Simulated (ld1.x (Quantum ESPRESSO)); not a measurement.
## Cutoff test, plutonium (Pu), PAW

* Element: Pu
* Generator: ld1.x (Quantum ESPRESSO) 7.5
* Type: PAW
* Functional: PW91
* Relativity: scalar-relativistic
* Frozen core: [Xe] 4f14 5d10
* Valence charge: 16
* Reference configuration: 5f5 6s2 6p6 6d1 7s2 7p0
* Partial waves: 6s (bound): rcut 2.05, rcutus 2.65 bohr; 7s (bound): rcut 2.05, rcutus 2.65 bohr; 6p (bound): rcut 2.25, rcutus 2.60 bohr; 7p (bound, empty): rcut 2.25, rcutus 2.60 bohr; 6d (bound): rcut 3.00, rcutus 3.90 bohr; 6d channel at 0.45 Ry: rcut 3.00, rcutus 3.90 bohr; 5f (bound): rcut 1.65, rcutus 1.80 bohr; 5f channel at 0.45 Ry: rcut 1.65, rcutus 1.80 bohr
* Local potential: all-electron potential smoothed inside 2.90 bohr (lloc = -2)
* Core correction: Bessel-smoothed model core, default radius (core density twice the valence density)
* Augmentation charge: BG, radius 1.65 bohr

The pseudo-atom Hamiltonian at the reference potential is diagonalised in spherical Bessel functions j_l(qr) that vanish at 20 bohr, with q² up to the cutoff. All-electron valence levels (Ry): 6s -3.8264, 7s -0.3249, 6p -1.8172, 7p -0.0857, 6d -0.1640, 5f -0.3813.

**Question.** How do the lowest levels (Ry) of each channel move with the cutoff, and are there ghosts?

**Answer.**

```tsv
cutoff (Ry)	s #1	s #2	s #3	p #1	p #2	d #1	f #1	f #2	Σ f·Δε (mRy)
8	-3.8255	-0.2970	-0.0004	-1.8025	-0.0753	-0.1638	0.0985	0.2002	2545.1
12	-3.8260	-0.3221	-0.0047	-1.8165	-0.0809	-0.1639	0.0983	0.1989	2408.5
15	-3.8263	-0.3245	-0.0051	-1.8169	-0.0844	-0.1639	0.0980	0.1953	2399.7
21	-3.8263	-0.3248	-0.0052	-1.8171	-0.0856	-0.1640	0.0165	0.1009	1989.6
25	-3.8264	-0.3249	-0.0052	-1.8172	-0.0856	-0.1640	-0.2031	0.0992	891.5
35	-3.8264	-0.3249	-0.0052	-1.8172	-0.0857	-0.1640	-0.3694	0.0990	59.5
45	-3.8264	-0.3249	-0.0052	-1.8172	-0.0857	-0.1640	-0.3801	0.0990	6.0
50	-3.8264	-0.3249	-0.0052	-1.8172	-0.0857	-0.1640	-0.3801	0.0990	5.9
60	-3.8264	-0.3249	-0.0052	-1.8172	-0.0857	-0.1640	-0.3807	0.0990	2.8
70	-3.8264	-0.3249	-0.0052	-1.8172	-0.0857	-0.1640	-0.3811	0.0990	0.8
90	-3.8264	-0.3249	-0.0052	-1.8172	-0.0857	-0.1640	-0.3812	0.0990	0.4
400	-3.8264	-0.3249	-0.0052	-1.8172	-0.0857	-0.1640	-0.3813	0.0990	0.0
```

Result: no extra level below or beside the all-electron valence levels (s, p, d, f tested); 10 mRy is reached at 45 Ry and 1 mRy at 70 Ry.

Test run stopped at test 1 of 7 (negative rho).

Timing: the calculation behind this took 4.3 s of wall time on one thread (processor not recorded).
